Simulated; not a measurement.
Harmonic frequencies (cm⁻¹) at PBE0-D4/def2-TZVP from the program: 59, 74, 144, 157, 281, 470, 544, 609, 748, 771, 835, 871, 998, 1047, 1092, 1136, 1217, 1253, 1294, 1318, 1325, 1418, 1436, 1464, 1483, 2575, 3012, 3022, 3049, 3087, 3094, 3134, 3150.

Each molecule was computed in one conformer, which needn't be the lowest.

Which molecule is it?
A. `CBCCCl`
B. `C[SiH2][SiH2]CF`
C. `B[SiH2]B[SiH](F)F`
D. `CC(C)BCl`

A.

Wall-clock times of runs on species here: PBE0-D4/def2-TZVP vibrational analysis (4 runs), 2.8 to 4 min each. They ran on 4 threads of various Arm Neoverse and Intel Xeon processors. Shared hosts; development build.
